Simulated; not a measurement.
Isomers of C₂H₄F₂Si, relaxed with PBE0-D4/def2-TZVP; electronic energies, one conformer each and not always the lowest. Functionals use def2-TZVPP; CBS adds triple-zeta CCSD(T) − MP2 to the MP2 limit of def2-TZVPP and def2-QZVPP.

Order them by energy at frozen-core CCSD(T)/CBS, lowest first. (Estimate.)
A. `F[C@H]1C[Si@@H]1F`
B. `F[C@H]1[SiH2][C@@H]1F`
C. `C=C[SiH](F)F`
D. `FC1(F)C[SiH2]1`

C (0.0 kcal/mol), A (74.6 kcal/mol), D (118.8 kcal/mol), B (129.6 kcal/mol).

How do MP2/CBS(def2), B3LYP-D4, B2PLYP, PBE-D4 place them (kcal/mol, against `C=C[SiH](F)F`)? (An estimate is asked.)

The calculation gave: 
```json
{"isomer": "`FC1(F)C[SiH2]1`", "MP2/CBS(def2)": "121.6", "B3LYP-D4": "114.9", "B2PLYP": "117.6", "PBE-D4": "103.4"}
{"isomer": "`F[C@H]1[SiH2][C@@H]1F`", "MP2/CBS(def2)": "132.7", "B3LYP-D4": "125.0", "B2PLYP": "128.0", "PBE-D4": "113.3"}
{"isomer": "`F[C@H]1C[Si@@H]1F`", "MP2/CBS(def2)": "74.9", "B3LYP-D4": "72.7", "B2PLYP": "73.9", "PBE-D4": "64.2"}
```

B3LYP here is the variant with VWN-RPA as its local correlation; programs differ in this.

Wall-clock times of runs on species here (9 atoms): PBE-D4/def2-TZVPP single point (4 runs), 3.6 to 4 s each; CCSD(T)/def2-TZVPP single point (4 runs), 2.9 to 3.7 min each. They ran on 2 threads of Arm Neoverse V1 or Arm Neoverse V2 (where recorded). Some hosts were shared, so the times are rough. The program was a development build.
